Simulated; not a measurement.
**Molecular dynamics of CH₇BrSi**

Input:

```yaml
crystal:
  periodic: [false, false, false]
  atoms:
    - { symbol: Si, position_ang: [-0.624182, 0.099923, -0.362857] }
    - { symbol: Br, position_ang: [1.162313, -1.372254, -1.647299] }
    - { symbol: H, position_ang: [-1.626969, -0.870576, -0.914271] }
    - { symbol: H, position_ang: [-1.420414, 1.391208, -0.228553] }
    - { symbol: C, position_ang: [0.217663, -0.201869, 1.258433] }
    - { symbol: H, position_ang: [0.770217, 0.471364, -1.548088] }
    - { symbol: H, position_ang: [0.319509, 1.242199, -1.313084] }
    - { symbol: H, position_ang: [-0.441121, 0.121941, 2.093337] }
    - { symbol: H, position_ang: [0.487143, -1.272218, 1.356665] }
    - { symbol: H, position_ang: [1.15604, 0.39038, 1.305717] }
basis:
  gaussian: { orbitals: def2-SVP }
hamiltonian:
  xc: lda
md:
  timestep: 0.5
  n_steps: 200
  ensemble: nve
  temperature: 100.0
  initial_velocities: maxwell_boltzmann
  seed: 2638
```

Launched with:

```bash
$ dft run input.yaml --threads 2 --pin off --max-ram 3072MiB --backend cpu --events-out ev --progress --plain --runs-dir out
```

It starts at the highest image of a converged band, a first-order saddle point between two minima.

Output, in part (one step line in 7, the closing report, with atoms numbered from 0):

```
md step     0: t =     0.00 fs  T =   100.0 K  F+E_penalty+E_count = -78921.64907367 eV  E_kin = 0.103408 eV  conserved = -78921.54566567 eV  (26 SCF iters)
md step     7: t =     3.50 fs  T =    75.1 K  F+E_penalty+E_count = -78921.62316444 eV  E_kin = 0.077683 eV  conserved = -78921.54548126 eV  (29 SCF iters)
md step    14: t =     7.00 fs  T =    52.5 K  F+E_penalty+E_count = -78921.59973345 eV  E_kin = 0.054248 eV  conserved = -78921.54548528 eV  (29 SCF iters)
md step    21: t =    10.50 fs  T =    50.1 K  F+E_penalty+E_count = -78921.59737141 eV  E_kin = 0.051795 eV  conserved = -78921.54557620 eV  (30 SCF iters)
md step    28: t =    14.00 fs  T =    48.8 K  F+E_penalty+E_count = -78921.59589686 eV  E_kin = 0.050413 eV  conserved = -78921.54548395 eV  (30 SCF iters)
md step    35: t =    17.50 fs  T =    53.7 K  F+E_penalty+E_count = -78921.60103577 eV  E_kin = 0.055530 eV  conserved = -78921.54550561 eV  (30 SCF iters)
md step    42: t =    21.00 fs  T =    73.4 K  F+E_penalty+E_count = -78921.62150767 eV  E_kin = 0.075925 eV  conserved = -78921.54558227 eV  (30 SCF iters)
md step    49: t =    24.50 fs  T =    86.0 K  F+E_penalty+E_count = -78921.63440084 eV  E_kin = 0.088907 eV  conserved = -78921.54549429 eV  (29 SCF iters)
md step    56: t =    28.00 fs  T =    93.7 K  F+E_penalty+E_count = -78921.64241319 eV  E_kin = 0.096902 eV  conserved = -78921.54551093 eV  (29 SCF iters)
md step    63: t =    31.50 fs  T =   129.9 K  F+E_penalty+E_count = -78921.67983054 eV  E_kin = 0.134354 eV  conserved = -78921.54547691 eV  (29 SCF iters)
md step    70: t =    35.00 fs  T =   238.2 K  F+E_penalty+E_count = -78921.79168524 eV  E_kin = 0.246316 eV  conserved = -78921.54536882 eV  (29 SCF iters)
md step    77: t =    38.50 fs  T =   433.0 K  F+E_penalty+E_count = -78921.99325808 eV  E_kin = 0.447722 eV  conserved = -78921.54553595 eV  (28 SCF iters)
md step    84: t =    42.00 fs  T =   664.2 K  F+E_penalty+E_count = -78922.23236792 eV  E_kin = 0.686816 eV  conserved = -78921.54555160 eV  (28 SCF iters)
md step    91: t =    45.50 fs  T =   919.9 K  F+E_penalty+E_count = -78922.49680154 eV  E_kin = 0.951248 eV  conserved = -78921.54555394 eV  (28 SCF iters)
md step    98: t =    49.00 fs  T =  1164.3 K  F+E_penalty+E_count = -78922.74976295 eV  E_kin = 1.204024 eV  conserved = -78921.54573935 eV  (28 SCF iters)
md step   105: t =    52.50 fs  T =  1333.4 K  F+E_penalty+E_count = -78922.92457638 eV  E_kin = 1.378855 eV  conserved = -78921.54572138 eV  (27 SCF iters)
md step   112: t =    56.00 fs  T =  1423.5 K  F+E_penalty+E_count = -78923.01766898 eV  E_kin = 1.472056 eV  conserved = -78921.54561283 eV  (27 SCF iters)
md step   119: t =    59.50 fs  T =  1461.1 K  F+E_penalty+E_count = -78923.05666295 eV  E_kin = 1.510887 eV  conserved = -78921.54577639 eV  (27 SCF iters)
md step   126: t =    63.00 fs  T =  1407.7 K  F+E_penalty+E_count = -78923.00141566 eV  E_kin = 1.455686 eV  conserved = -78921.54572930 eV  (27 SCF iters)
md step   133: t =    66.50 fs  T =  1275.4 K  F+E_penalty+E_count = -78922.86440722 eV  E_kin = 1.318815 eV  conserved = -78921.54559220 eV  (27 SCF iters)
md step   140: t =    70.00 fs  T =  1143.4 K  F+E_penalty+E_count = -78922.72804390 eV  E_kin = 1.182364 eV  conserved = -78921.54568039 eV  (28 SCF iters)
md step   147: t =    73.50 fs  T =  1036.9 K  F+E_penalty+E_count = -78922.61783815 eV  E_kin = 1.072242 eV  conserved = -78921.54559598 eV  (28 SCF iters)
md step   154: t =    77.00 fs  T =   979.0 K  F+E_penalty+E_count = -78922.55793219 eV  E_kin = 1.012348 eV  conserved = -78921.54558391 eV  (27 SCF iters)
md step   161: t =    80.50 fs  T =   980.6 K  F+E_penalty+E_count = -78922.55967934 eV  E_kin = 1.013998 eV  conserved = -78921.54568171 eV  (27 SCF iters)
md step   168: t =    84.00 fs  T =  1023.9 K  F+E_penalty+E_count = -78922.60436727 eV  E_kin = 1.058797 eV  conserved = -78921.54556995 eV  (27 SCF iters)
md step   175: t =    87.50 fs  T =  1115.4 K  F+E_penalty+E_count = -78922.69898020 eV  E_kin = 1.153397 eV  conserved = -78921.54558331 eV  (27 SCF iters)
md step   182: t =    91.00 fs  T =  1242.6 K  F+E_penalty+E_count = -78922.83063247 eV  E_kin = 1.284935 eV  conserved = -78921.54569713 eV  (27 SCF iters)
md step   189: t =    94.50 fs  T =  1360.6 K  F+E_penalty+E_count = -78922.95259974 eV  E_kin = 1.406971 eV  conserved = -78921.54562913 eV  (27 SCF iters)
md step   196: t =    98.00 fs  T =  1438.1 K  F+E_penalty+E_count = -78923.03283479 eV  E_kin = 1.487061 eV  conserved = -78921.54577394 eV  (27 SCF iters)
md step   200: t =   100.00 fs  T =  1433.6 K  F+E_penalty+E_count = -78923.02815692 eV  E_kin = 1.482435 eV  conserved = -78921.54572237 eV  (26 SCF iters)
Total energy: -78923.02819778 eV, -2900.3677903185 hartree
Atom 0 at    -0.576145    -0.384613    -0.326962 Å, force     1.010060    -1.199782     0.119851 eV/Å
Atom 1 at     1.082256    -1.337932    -1.685217 Å, force    -0.981439     0.740537     0.698360 eV/Å
Atom 2 at    -1.558600    -1.519565    -0.127123 Å, force    -0.016201     0.204827    -0.188580 eV/Å
Atom 3 at    -1.249374     0.818169    -0.947254 Å, force     0.224771    -0.132019    -0.080180 eV/Å
Atom 4 at     0.117148     0.077594     1.361623 Å, force     0.049330     1.101694    -0.910233 eV/Å
Atom 5 at     3.900500     4.127552    -1.487079 Å, force    -0.037749     0.126154     0.106408 eV/Å
Atom 6 at     3.732020     4.719024    -0.996869 Å, force     0.037063    -0.126801    -0.105992 eV/Å
Atom 7 at    -0.778660     0.526331     1.838016 Å, force    -0.062794     0.083108     0.305476 eV/Å
Atom 8 at     0.555062    -0.670897     2.038408 Å, force     0.037010    -0.386889    -0.143676 eV/Å
Atom 9 at     0.848853     0.923160     1.209661 Å, force    -0.260052    -0.410828     0.198565 eV/Å
Dipole moment:    -0.203636     0.250015     0.369000 e Å
```

All steps were run. The conserved energy stayed within 0.031 meV per atom of its start (net change -0.0056 meV per atom), so the integration is sound. The kinetic energy rose, since the run started high on the potential surface and went downhill. It ends in pieces (CH5BrSi + H2), so much of that is their flight and rotation, not heat. A run of 0.1 ps of so small a system gives no equilibrium averages. The orbitals stay closed-shell, which can raise the energy where a bond breaks towards radicals; this wasn't checked here.

Between its relaxed ends the band would form Si1–H7, Br2–H6 and break Si1–Br2, H6–H7. These pairs go: Si1–H7 1.76 → 6.71 Å, Br2–H6 1.89 → 6.15 Å, Si1–Br2 2.65 → 2.35 Å, H6–H7 0.92 → 0.79 Å. In the last frame they stand as before the step (other bonds may differ from the relaxed reactants and products). It ends as CH5BrSi + H2. Pairs count as bonded within 1.25 times the sum of covalent radii (0.12 Å more for H–H).

Last frame:

```xyz
10
Properties=species:S:1:pos:R:3
Si -0.576 -0.385 -0.327
Br 1.082 -1.338 -1.685
H -1.559 -1.520 -0.127
H -1.249 0.818 -0.947
C 0.117 0.078 1.362
H 3.901 4.128 -1.487
H 3.732 4.719 -0.997
H -0.779 0.526 1.838
H 0.555 -0.671 2.038
H 0.849 0.923 1.210
```

Time of the run: 96 s on 2 threads of Intel(R) Xeon(R) 6975P-C (Granite Rapids) (shared host), peak memory 0.15 GiB.
